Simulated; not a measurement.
Cost and result up the ladder for ZnMeNp (C₆H₁₄Zn) (21 atoms). Charge 0, multiplicity 1. Geometry: r2SCAN-D4/def2-SVP.

```xyz
21

C     0.5753   -0.0976    3.6436
C     1.0019    0.7071   -0.1345
C    -0.1162    0.0517   -0.9712
C     0.0718    0.3766   -2.4614
C    -0.0782   -1.4710   -0.7806
C    -1.4822    0.5791   -0.5106
Zn    0.7987    0.3110    1.7626
H     0.6364   -1.1827    3.8352
H    -0.4024    0.2463    4.0227
H     1.3525    0.3866    4.2596
H     0.9966    1.8023   -0.2991
H     1.9892    0.3565   -0.4935
H     0.0456    1.4656   -2.6312
H    -0.7188   -0.0821   -3.0803
H     1.0441    0.0045   -2.8239
H     0.9015   -1.8833   -1.0745
H    -0.2515   -1.7433    0.2776
H    -0.8534   -1.9755   -1.3819
H    -1.6676    0.3282    0.5507
H    -1.5372    1.6762   -0.6080
H    -2.3061    0.1438   -1.1011
```

The program on 4 threads of Arm Neoverse V2 on a shared host. Times are rough, and most runs start from the orbitals of an earlier one. r2SCAN0-D4/def2-TZVP serves as the yardstick here, not as an exact answer. Differences are given only for rows in sets of like size (and for xTB, whose basis is part of the method), since another set adds its own error. Binding counts from free atoms at the same level (C triplet, Zn singlet, H doublet; other spins of the atoms weren't run), without zero-point energy or a counterpoise term.

B3LYP takes the VWN-RPA correlation. Correlated methods freeze 15 core orbitals.

Correlated methods converge slowly with the basis.

```csv
level,functions,binding energy per atom (eV),difference from r2SCAN0-D4/def2-TZVP (eV)
B3LYP-D4/def2-TZVP,318,3.88,0.01
r2SCANh-D4/def2-TZVP,318,3.89,0.02
PBE0-D4/def2-SVP,185,3.96,–
PBE-D4/def2-TZVP (with forces),318,3.95,0.08
MP2/def2-TZVP,318,3.80,-0.07
r2SCAN0-D4/def2-TZVP,318,3.87,0.00
PBE-D4/def2-SVP,185,4.00,–
PBE0-D4/def2-TZVP,318,3.91,0.04
r2SCAN-D4/def2-TZVP,318,3.90,0.03
```

(1) Estimate how long each takes.

## Answers

(1) PBE-D4/def2-SVP 2.8 s; PBE0-D4/def2-SVP 4.4 s; PBE-D4/def2-TZVP (with forces) 6.5 s; B3LYP-D4/def2-TZVP 9 s; PBE0-D4/def2-TZVP 9.5 s; MP2/def2-TZVP 11 s; r2SCAN-D4/def2-TZVP 11 s; r2SCAN0-D4/def2-TZVP 15 s; r2SCANh-D4/def2-TZVP 15 s. On shared hardware such times vary by a factor of up to 3.
